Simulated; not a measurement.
Born–Oppenheimer molecular dynamics of ClH3Sn (5 atoms, charge 0, multiplicity 1). It starts from a relaxed structure.

Level of theory: RKS PBE-D4/def2-SVP.

```yaml
ensemble: NVE (velocity Verlet)
time_step: 1 fs
steps_asked: 500
starting_velocities_drawn_for: 700 K
seed: 393027
```

Frames 20 fs apart, positions in Å, forces in eV/Å.

Velocities at 220 fs (Å/ps):

```
Sn 0.13 0.21 -0.05
Cl 0.01 -0.45 -0.82
H -5.55 -14.42 15.35
H -15.00 -16.77 -0.68
H 4.93 22.60 20.32
```

```xyz
5
Properties=species:S:1:pos:R:3:forces:R:3 time_fs=220 energy_less_start_eV=0.174 T=265
Sn -0.001 0.002 -0.055 0.74 0.51 1.08
Cl 0.000 -0.005 2.340 0.01 0.14 -0.17
H 1.603 -0.020 -0.533 0.73 0.02 -0.17
H -0.762 1.353 -0.617 -0.56 0.91 -0.26
H -0.737 -1.389 -0.387 -0.91 -1.57 -0.49
5
Properties=species:S:1:pos:R:3:forces:R:3 time_fs=240 energy_less_start_eV=0.210 T=175
Sn 0.001 0.003 -0.049 0.54 0.70 0.89
Cl 0.000 -0.005 2.321 -0.01 0.11 0.17
H 1.609 -0.083 -0.466 0.77 0.11 -0.28
H -0.907 1.282 -0.586 -0.32 0.91 -0.24
H -0.803 -1.327 -0.427 -0.98 -1.84 -0.53
5
Properties=species:S:1:pos:R:3:forces:R:3 time_fs=260 energy_less_start_eV=0.115 T=406
Sn -0.001 -0.004 -0.045 0.50 1.10 0.12
Cl 0.000 0.005 2.313 0.02 -0.17 0.22
H 1.594 0.137 -0.613 0.47 -0.14 0.02
H -0.686 1.510 -0.424 -0.36 0.15 -0.11
H -0.719 -1.347 -0.669 -0.62 -0.94 -0.26
5
Properties=species:S:1:pos:R:3:forces:R:3 time_fs=280 energy_less_start_eV=0.043 T=590
Sn 0.002 0.000 -0.052 -0.46 -0.06 0.09
Cl 0.001 0.001 2.327 -0.01 -0.03 0.05
H 1.683 -0.059 -0.444 -0.14 0.11 -0.14
H -0.968 1.403 -0.461 0.39 -0.21 -0.04
H -0.884 -1.426 -0.540 0.22 0.18 0.04
5
Properties=species:S:1:pos:R:3:forces:R:3 time_fs=300 energy_less_start_eV=0.150 T=323
Sn 0.000 0.003 -0.054 -0.20 -0.61 -0.56
Cl 0.002 -0.006 2.345 0.00 0.19 -0.31
H 1.684 -0.025 -0.614 -0.49 -0.01 0.26
H -0.801 1.434 -0.784 0.23 -0.58 0.50
H -0.842 -1.581 -0.419 0.46 1.00 0.11
5
Properties=species:S:1:pos:R:3:forces:R:3 time_fs=320 energy_less_start_eV=0.206 T=182
Sn 0.000 -0.001 -0.052 -0.32 -0.39 -0.50
Cl 0.002 0.003 2.335 -0.01 -0.05 -0.13
H 1.724 0.021 -0.531 -0.71 -0.04 0.14
H -0.837 1.539 -0.485 0.35 -0.80 0.10
H -0.885 -1.574 -0.593 0.68 1.29 0.39
5
Properties=species:S:1:pos:R:3:forces:R:3 time_fs=340 energy_less_start_eV=0.225 T=133
Sn 0.001 -0.002 -0.046 -0.68 -0.40 -0.96
Cl 0.002 0.007 2.316 0.00 -0.18 0.21
H 1.719 -0.002 -0.508 -0.65 0.02 0.08
H -0.953 1.467 -0.388 0.49 -0.50 -0.03
H -0.958 -1.460 -0.776 0.84 1.06 0.69
5
Properties=species:S:1:pos:R:3:forces:R:3 time_fs=360 energy_less_start_eV=0.132 T=369
Sn -0.002 0.002 -0.046 0.00 -0.88 -0.75
Cl 0.002 -0.003 2.317 0.00 0.11 0.13
H 1.661 0.042 -0.618 -0.28 -0.13 0.22
H -0.699 1.469 -0.676 -0.17 -0.23 0.20
H -0.810 -1.597 -0.468 0.45 1.13 0.19
5
Properties=species:S:1:pos:R:3:forces:R:3 time_fs=380 energy_less_start_eV=0.059 T=551
Sn 0.001 0.004 -0.054 -0.40 -0.99 0.45
Cl 0.002 -0.004 2.334 -0.01 0.13 -0.06
H 1.657 -0.108 -0.443 0.15 0.13 -0.20
H -0.934 1.317 -0.572 -0.03 0.41 -0.13
H -0.883 -1.478 -0.407 0.28 0.33 -0.06
5
Properties=species:S:1:pos:R:3:forces:R:3 time_fs=400 energy_less_start_eV=0.103 T=438
Sn -0.001 -0.004 -0.054 0.28 0.42 0.67
Cl 0.002 0.006 2.344 0.01 -0.16 -0.29
H 1.586 0.098 -0.601 0.66 -0.08 -0.05
H -0.749 1.440 -0.442 -0.47 0.63 -0.17
H -0.770 -1.327 -0.695 -0.48 -0.81 -0.15
5
Properties=species:S:1:pos:R:3:forces:R:3 time_fs=420 energy_less_start_eV=0.186 T=237
Sn -0.001 -0.001 -0.051 0.72 1.32 1.07
Cl 0.003 0.002 2.326 0.00 -0.06 0.09
H 1.611 0.016 -0.488 0.73 0.04 -0.24
H -0.803 1.414 -0.433 -0.35 0.59 -0.27
H -0.739 -1.332 -0.506 -1.10 -1.90 -0.65
5
Properties=species:S:1:pos:R:3:forces:R:3 time_fs=440 energy_less_start_eV=0.193 T=214
Sn 0.000 0.003 -0.046 0.57 1.10 0.32
Cl 0.003 -0.006 2.313 0.00 0.20 0.29
H 1.615 -0.099 -0.518 0.49 0.13 -0.14
H -0.902 1.280 -0.712 -0.03 0.45 0.05
H -0.792 -1.342 -0.382 -1.03 -1.89 -0.51
```

Of the whole run (500 fs, mean temperature of the second half 350 K): The conserved energy stayed within 1.5 meV per atom of its start (net change 0.87 meV per atom), so the integration is sound. Over the second half the temperature averaged 0.50 of the 700 K drawn at the start: a run that starts near a minimum puts about half its kinetic energy into the potential. A run of 0.5 ps of so small a system gives no equilibrium averages.

Time of the run: 10 min on 1 thread of Arm Neoverse V1, on a shared host, peak memory 0.099 GiB.
